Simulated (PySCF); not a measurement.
Compound: (OMe)3Zr-S-SiH3, C3H12O3SSiZr (singlet state).
Bonds: Zr1–O2, Zr1–O4, Zr1–O6, Zr1–S8, O2–C3, O4–C5, O6–C7, S8–Si9. Hydrogens: H10, H11, H12 on C3; H13, H14, H15 on C5; H16, H17, H18 on C7; H19, H20, H21 on Si9.

The closed-shell ground state was solved at several levels (PySCF, density fitting, gas phase). Isolated species at its PBE0-D3(BJ)/def2-SVP geometry, gas phase. Atoms past krypton carry effective core potentials; spin–orbit coupling is left out.

```
                             level  basis functions  HOMO (eV)  LUMO (eV)  gap (eV)  dipole (D)
wB97X-D/pcSseg-1 (def2-TZVP on Zr)              250      -8.73       1.23      9.96        3.73
   PBE0/pcSseg-1 (def2-TZVP on Zr)              250      -6.92      -0.50      6.42        3.64
```

Problem. Estimate the row for wB97X-D/def2-SVPD, a basis of 310 functions; the other rows only guide the guess.

Solution. HOMO -8.73 eV, LUMO 1.14 eV, gap 9.87 eV, dipole 3.39 D.

Problem. Over all these levels, which gives the widest orbital gap and which the narrowest?

Solution. wB97X-D/pcSseg-1 (def2-TZVP on Zr) (range-separated hybrid) has the widest, 9.96 eV, and PBE0/pcSseg-1 (def2-TZVP on Zr) (global hybrid, 25 % exact exchange) the narrowest, 6.42 eV. The two share the basis. From the narrowest to the widest the HOMO moves by -1.81 eV and the LUMO by +1.73 eV.

Problem. How far do the dipole and the HOMO energy spread over the levels?

Solution. The dipole runs from 3.39 to 3.73 D (mean 3.59 D) and the HOMO from -8.73 to -6.92 eV.

Wall times with 21 atoms in the input: wB97X-D/pcSseg-1 Zr:def2-TZVP NMR shielding, 58 s; PBE0/pcSseg-1 Zr:def2-TZVP NMR shielding, 66 s; TDDFT wB97X-D/def2-SVPD, 2.1 min. They ran on one thread of Intel Xeon 6975P-C. Each time covers all that its run computed. The hosts were shared with other jobs.
